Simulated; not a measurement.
Es III, configuration [Rn] 5f10 6d1 (not the ground configuration).

Calculated with a radial shooting solver on a logarithmic mesh with Libxc functionals: scalar-relativistic Kohn-Sham, PBE, spin-unpolarised, spherical densities, point nucleus.

Energy parts (hartree):
| part | energy |
|---|---|
| total | -33830.0501 |
| kinetic | 41331.7477 |
| electron-nucleus | -87004.4741 |
| Hartree | 12382.5450 |
| exchange-correlation | -539.8686 |

Orbitals (lengths in bohr, moments of r in powers of bohr):
orbital  occ.  eigenvalue (hartree)       <r^4>
1s          2             -5122.705   1.300e-07
2s          2             -986.3275  0.00001715
2p          6             -794.5517  0.00001707
3s          2             -255.2510   0.0006040
3p          6             -202.9799   0.0007704
3d         10             -163.1074   0.0006016
4s          2             -68.25051     0.01176
4p          6             -51.25426     0.01709
4d         10             -36.06677     0.02103
4f         14             -20.61021     0.02163
5s          2             -16.16385      0.1931
5p          6             -10.73815      0.3281
5d         10              -5.56217      0.6324
5f         10              -0.86077       4.628
6s          2              -2.81632       4.571
6p          6              -1.54409       12.16
6d          1              -0.53576       94.31

The highest occupied level is 6d at -14.579 eV. The density falls to 0.001 e/bohr^3 at r = 3.82 bohr. Summed over all electrons, <r^2> = 56.98 bohr^2, which gives a Langevin (diamagnetic) susceptibility term of -45.1 x 10^-6 cm^3/mol.

The calculation behind this took 0.27 s on one thread (processor not recorded).
